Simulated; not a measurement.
Cd IV, 45 electrons, occupied as [Kr] 4d9. Method: non-relativistic Kohn-Sham, PBE, spin-polarised, spherical densities, point nucleus; open shells are filled with parallel spins first (spin-orbit coupling, left out, can overturn this in heavy ions); relativity is left out, which matters for an element this heavy; computed with a radial shooting solver on a logarithmic mesh with Libxc functionals.

Normalised radial functions P(r) = r R(r), r in bohr:

```
   r/bohr * 3d down, o 4d up, + 5s up (the largest magnitude, 1.76, reaches the edge; | marks zero, & curves that meet)
  0.00212                             &
 0.002806                             &+
 0.003712                             &+
 0.004951                             &+
 0.006551                             &+
 0.008668                             &+
  0.01147                             &+
  0.01517                             & +
  0.02024                             &+
  0.02678                             o&
  0.03543                             &*
  0.04688                            +|o*
  0.06203                           + | o *
  0.08273                           + |  o    *
   0.1095                           + |   o        *
   0.1448                            +|     o            *
   0.1916                             | +     o               *
   0.2556                             |   +  o                   *
   0.3382                             |  +o                    *
   0.4475                           o+|                  *
   0.5921                    o   +    |          *
   0.7834               o       +     |    *
    1.045              o             +|*
    1.382                 o           *     +
    1.829                     o       *          +
     2.42                         o   *          +
    3.202                            o*      +
    4.271                             &  +
    5.651                             &+
    7.477                             &
```

3d down: eigenvalue -434.91 eV, 0 radial nodes, <r> = 0.335 bohr, 90 % of the charge inside 0.528 bohr. 4d up: eigenvalue -46.760 eV, 1 radial node at r = 0.415 bohr, <r> = 1.19 bohr, 90 % of the charge inside 1.84 bohr. 5s up (empty): eigenvalue -31.168 eV, 4 radial nodes at r = 0.0408, 0.159, 0.427, 1.08 bohr, <r> = 2.34 bohr, 90 % of the charge inside 3.36 bohr.

The calculation behind this took 0.24 s (wall time) on one thread of Intel Xeon Platinum 8259CL. The host was shared with other jobs, which can slow a run.
